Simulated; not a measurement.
`F[SiH2][CH2][AlH2]` + `C=C(N)[SiH3]` → `C=C([SiH3])[NH][AlH2]` + `C[SiH2]F`  (ligand exchange at the Al–C bond)

Calculated with an electronic-structure code (gas phase, PBE0-D4/def2-TZVP geometries, no zero-point term in ΔE). CCSD(T)/CBS adds triple-zeta CCSD(T) − MP2 to the extrapolated MP2 energy (def2 sets, frozen cores). Functionals use def2-TZVPP. Each species was taken in one conformer, which may not be the lowest.

```tsv
level	ΔE (kJ/mol)
PBE-D4	-84.2
SCS-MP2/def2-TZVPP	-92.6
```

What does CCSD(T)/CBS give? (An estimate is asked.)

Computed: -88.5 kJ/mol. The listed levels differ from it by 4.3, -4.1 kJ/mol.

Largest T1 diagnostic among the species: 0.013.

The D4 term adds −4.2 kJ/mol with B3LYP and −2.3 kJ/mol with PBE0; it sums over pairs of atoms, weighted by their polarisabilities, and B3LYP, whose exchange is more repulsive, gets the larger term.

B3LYP here is the variant with VWN-RPA as its local correlation; programs differ in this.

CCSD(T)/CBS has its own doubt, a few kJ/mol and more with outer-core shells, so smaller differences from it don't rank the levels.

Wall-clock times of runs on species here (8 to 13 atoms): PBE-D4/def2-TZVPP single point (4 runs), 1.8 to 3.8 s each on 2 to 4 threads; PBE0-D4/def2-TZVP vibrational analysis (3 runs), 59 s to 2.9 min each on 2 threads. They ran on various AMD EPYC and Arm Neoverse processors. The hosts were shared with other jobs. The program was a development build.
